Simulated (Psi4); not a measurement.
Br2Ge, triplet, at a GFN2-xTB geometry (the spin is typed, not shown lowest).

Input for Psi4:
```
memory 2 GB

molecule {
0 3
Ge    0.01662620    0.00626078    1.00353305
Br    1.08727208   -1.65040649   -0.46661885
Br   -1.10247318    1.64468236   -0.45089707
}

set {
  basis 6-31g
  reference uks
}

energy('blyp')
print_variables()
```

### Question
What does this run give for the <S^2>, nuclear repulsion energy, dipole moment?

### Answer

| Item | Value |
|---|---|
| <S^2> | 2.002 |
| nuclear repulsion energy | 645.6773 Eh |
| dipole moment | 1.28 D |

These values belong to the state on which the SCF converged, which isn't shown to be the lowest.
